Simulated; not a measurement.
Reactions of CH$_{9}$NSSi$_{2}$ (`NC[SiH2]S[SiH3]`).

Isolated molecules relaxed with PBE0-D4/def2-TZVP; ΔE leaves out vibrations. CCSD(T)/CBS is the MP2 limit (def2-TZVPP, def2-QZVPP) plus CCSD(T) − MP2 in def2-TZVPP, frozen cores. This one scheme is used for every species. One conformer a species, not always the lowest. Close contacts that the SMILES don't draw, and that count in the energies: H···Al 1.98 Å in `[CH3][AlH][SiH2]S[SiH3]`.

Problem. Order these by ΔE at CCSD(T)/CBS, lowest first. (An estimate is asked.)
A. `NC[SiH2]S[SiH3]` + `FCS` → `FCS[SiH3]` + `NC[SiH2]S`
B. `NC[SiH2]S[SiH3]` + `N=C[SiH2]N` → `N=C([SiH3])[SiH2]N` + `NC[SiH2]S`
C. `NC[SiH2]S[SiH3]` + `BCOC` → `BC[SiH2]S[SiH3]` + `COCN`
D. `NC[SiH2]S[SiH3]` + `[CH3][AlH][O][SiH3]` → `[CH3][AlH][SiH2]S[SiH3]` + `NCO[SiH3]`
E. `NC[SiH2]S[SiH3]` → `NCS[SiH3]` + `[SiH2]`
F. `NC[SiH2]S[SiH3]` + `BO` → `BO[SiH2]S[SiH3]` + CH₃NH₂
G. `NC[SiH2]S[SiH3]` + `O[Si](O)(F)Cl` → `O[Si](F)(Cl)O[SiH3]` + `NC[SiH2]S`
H. `NC[SiH2]S[SiH3]` + `BC[SiH2]S` → `NC[SiH2]S` + `BC[SiH2]S[SiH3]`

Solution. F (-99.6 kJ/mol), C (-69.6 kJ/mol), G (-40.5 kJ/mol), H (-0.4 kJ/mol), A (+10.3 kJ/mol), B (+72.5 kJ/mol), D (+192.3 kJ/mol), E (+340.4 kJ/mol).

Largest T1 diagnostic: 0.014, for `[SiH2]`.

Wall times of runs on species here: PBE0-D4/def2-TZVP vibrational analysis (12 runs), 0.9 s to 3.8 min each. They ran on 2 to 4 threads of various Arm Neoverse and Intel Xeon processors (where recorded). Some shared hosts; development build.
